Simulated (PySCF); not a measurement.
Isomers of C5H14N2Si, one conformer each; single-point electronic energies without zero-point terms and without any empirical dispersion term.

Computed with PySCF at PBE0/pcSseg-1, non-relativistic, each on one gas-phase PBE0-D3(BJ)/def2-SVP geometry that isn't relaxed in the solvent. The solvent is an IEF-PCM continuum (cavity from Bondi-type radii × 1.2). Only the electrostatic response of the medium enters.

```csv
isomer,"relative energy, gas (kJ/mol)",dipole (D)
`CC(C)N1CCN[SiH2]1`,0.0,0.91
`CCCN1CCN[SiH2]1`,6.3,0.78
```

Task: How do the relative energies look in cyclohexane (ε = 2.017)?

Result: 
| isomer | relative energy, solvent (kJ/mol) | E(solvent) − E(gas) (kJ/mol) | dipole in solvent (D) |
| --- | --- | --- | --- |
| `CC(C)N1CCN[SiH2]1` | 0.0 | -5.1 | 1.01 |
| `CCCN1CCN[SiH2]1` | 6.4 | -5.0 | 0.88 |

The order is unchanged. Conformers: `[CH3:1][CH:2]([CH3:3])[N:4]1[CH2:5][CH2:6][NH:7][SiH2:8]1` with C1–C2–N4–C5 -69°, C2–N4–C5–C6 -173°, N4–C5–C6–N7 -39°, C5–C6–N7–Si8 32°, C6–N7–Si8–N4 -14°; `[CH3:1][CH2:2][CH2:3][N:4]1[CH2:5][CH2:6][NH:7][SiH2:8]1` with C1–C2–C3–N4 179°, C2–C3–N4–C5 -174°, C3–N4–C5–C6 177°, N4–C5–C6–N7 39°, C5–C6–N7–Si8 -31°, C6–N7–Si8–N4 12°. The gains span 0.1 kJ/mol, the gas-phase energies 6.3 kJ/mol.

Timing: 4 timed runs behind this (PBE0/pcSseg-1 NMR shielding; inputs of 22 atoms) took 19 s to 2.7 min of wall time each, on one thread of AMD EPYC 9R45 or Intel Xeon at 2.5 GHz. The hosts were shared, so the times are rough.
